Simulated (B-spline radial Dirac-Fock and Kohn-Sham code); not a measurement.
**Magnetic form factor of the 4d shell of Cf⁵⁷⁺**

System: californium as Cf⁵⁷⁺, 1s2 2s2 2p6 3s2 3p6 3d10 4s2 4p6 4d5.

These are calculated numbers from a B-spline atomic structure program; the model is relativistic Hartree-Fock (Dirac-Fock) wave functions, averaged over the configuration. ⟨j_K⟩ is the integral of the 4d radial density with the spherical Bessel function j_K(4πsr), s = sin θ/λ.

```tsv
s (Å⁻¹)	⟨j0⟩	⟨j2⟩	⟨j4⟩
0	1.0000	0.0000	0.0000
0.05	0.9983	0.0007	0.0000
0.1	0.9933	0.0027	0.0000
0.15	0.9849	0.0060	0.0000
0.2	0.9733	0.0106	0.0000
0.25	0.9585	0.0165	0.0001
0.3	0.9407	0.0234	0.0002
0.35	0.9201	0.0315	0.0004
0.4	0.8968	0.0405	0.0006
0.45	0.8710	0.0503	0.0010
0.5	0.8429	0.0608	0.0015
0.6	0.7808	0.0836	0.0029
0.7	0.7126	0.1078	0.0051
0.8	0.6403	0.1322	0.0083
0.9	0.5659	0.1557	0.0126
1	0.4915	0.1774	0.0180
1.1	0.4190	0.1965	0.0245
1.2	0.3498	0.2123	0.0321
1.4	0.2267	0.2321	0.0499
1.6	0.1295	0.2352	0.0698
```

Radial moments of the shell: ⟨r²⟩ = 0.09176, ⟨r⁴⟩ = 0.01228, ⟨r⁶⟩ = 0.002145 in powers of bohr.
